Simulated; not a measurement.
Ideal-gas functions of `C[S][AlH][Cl]` at 500 K and 1 bar, from a frequency run at PBE0-D4/def2-TZVP.

Molar mass 110.54 g/mol, point group Cs (symmetry number 1), electronic degeneracy 1, moments of inertia 40.311, 360.339, 397.465 u Å². Harmonic wavenumbers (cm⁻¹, unscaled): 74, 109, 115, 199, 455, 480, 570, 651, 722, 975, 984, 1354, 1467, 1478, 1965, 3065, 3153, 3165.

Use S(trans) = R[1.5 ln M + 2.5 ln T − 1.1517]; rotational temperatures θ = 24.2544 K / I; S(rot) = R[ln(√π/σ · √(T³/θAθBθC)) + 1.5]; for each mode x = 1.438777 ν̃/T, S = R[x/(eˣ − 1) − ln(1 − e⁻ˣ)] and H = RT x/(eˣ − 1); 1 cm⁻¹ = 0.0119627 kJ/mol; R = 8.31446 J/(mol·K).

Task: By hand: the entropy, in J/(mol·K).

Result: Translation 178.3. Rotation: θ = 0.6017, 0.0673, 0.061 K, giving 119.7. Vibration, mode by mode: 21.19, 17.99, 17.55, 13.06, 6.64, 6.26, 5.07, 4.21, 3.59, 2.02, 1.98, 0.84, 0.65, 0.63, 0.19, 0.01, 0.01, 0.01, in all 101.9. Electronic 0.0. Sum 399.9 J/(mol·K).

Task: By hand: H − E and G − E in kJ/mol, counted from the electronic energy.

Result: Zero-point energy ½ × 20981 × 0.0119627 = 125.5; thermal vibration 24.5; translation, rotation and pV give 4 RT = 16.6. H − E = 166.6 kJ/mol, and G − E = 166.6 − 500 × 399.9/1000 = -33.4 kJ/mol.

Vibration gives 25 % of the entropy, 56.7 J/(mol·K) of it from the modes under 150 cm⁻¹: soft modes count most, and the harmonic formula is weakest for them. The sum counts one conformer and one mirror image; others add a mixing term.

Wall-clock times of runs on this molecule (8 atoms): PBE0-D4/def2-TZVP relaxation, 27 s; PBE0-D4/def2-TZVP vibrational analysis, 1.8 min. They ran on 2 threads (processor not recorded). The program was a development build.
